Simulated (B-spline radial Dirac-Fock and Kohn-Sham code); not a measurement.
**Form factor and incoherent scattering function of Es⁷⁹⁺**

System: Es⁷⁹⁺ in the configuration 1s2 2s2 2p6 3s2 3p6 3d2.

Calculated with a radial B-spline solver, using configuration-average Dirac-Fock orbitals. f₀ is the Fourier transform of the spherical electron density, S the Waller-Hartree incoherent function, and s = sin θ/λ.

```
s (Å⁻¹)      f₀       S
      0  20.000   0.000
   0.05  19.996   0.004
    0.1  19.985   0.016
   0.15  19.966   0.036
    0.2  19.939   0.063
   0.25  19.905   0.099
    0.3  19.864   0.142
   0.35  19.815   0.192
    0.4  19.759   0.250
   0.45  19.696   0.316
    0.5  19.626   0.388
    0.6  19.464   0.553
    0.7  19.276   0.744
    0.8  19.063   0.959
    0.9  18.825   1.197
      1  18.565   1.454
    1.1  18.284   1.728
    1.2  17.984   2.018
    1.4  17.334   2.634
    1.6  16.630   3.284
    1.8  15.887   3.952
      2  15.122   4.624
    2.5  13.199   6.254
      3  11.405   7.736
    3.5   9.857   9.033
      4   8.600  10.147
      5   6.885  11.902
      6   5.884  13.194
```

f₀ starts at the number of electrons, 20, and has fallen to half at s ≈ 3.45 Å⁻¹. The sum of ⟨r²⟩ over the electrons is 0.2061 bohr².
